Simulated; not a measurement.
Neutral vanadium, configuration [Ar] 3d3 4s2. Method: non-relativistic Kohn-Sham, PBE, spin-unpolarised, spherical densities, point nucleus; computed with a radial shooting solver on a logarithmic mesh with Libxc functionals.

Unscreened Slater integrals over Kohn-Sham orbitals (hartree). Empty in this configuration: 4p.

integral       value
F0(4s,4s)    0.26772
F0(4s,3d)    0.33563
G2(4s,3d)   0.050640
F0(4s,3p)    0.34792
G1(4s,3p)   0.018974
F0(4s,3s)    0.34950
G0(4s,3s)   0.013300
F0(4s,4p)    0.22076
G1(4s,4p)    0.13375
F0(3d,3d)    0.65848
F2(3d,3d)    0.29400
F4(3d,3d)    0.18101
F0(3d,3p)    0.75436
F2(3d,3p)    0.34658
G1(3d,3p)    0.43050
G3(3d,3p)    0.25778
F0(3d,3s)    0.77338
G2(3d,3s)    0.32292
F0(3d,4p)    0.25229
F2(3d,4p)   0.052357
G1(3d,4p)   0.027604
G3(3d,4p)   0.020383
F0(3p,3p)    0.88746
F2(3p,3p)    0.44453
F0(3p,3s)    0.91371
G1(3p,3s)    0.60658
F0(3p,4p)    0.25777
F2(3p,4p)   0.035148
G0(3p,4p)  0.0077988
G2(3p,4p)  0.0088015
F0(3s,3s)    0.94261
F0(3s,4p)    0.25850
G1(3s,4p)  0.0091262
F0(4p,4p)    0.19241
F2(4p,4p)   0.097626

Derived for the open shells (J is the average intra-shell exchange parameter used in DFT+U). 3d: Racah B = F2/49 - 5 F4/441 = 0.003948 hartree, C = 35 F4/441 = 0.01437 hartree, C/B = 3.64, F4/F2 = 0.616, J = (F2 + F4)/14 = 0.03393 hartree.

Timing: the calculation behind this took 0.11 s on one thread (processor not recorded).
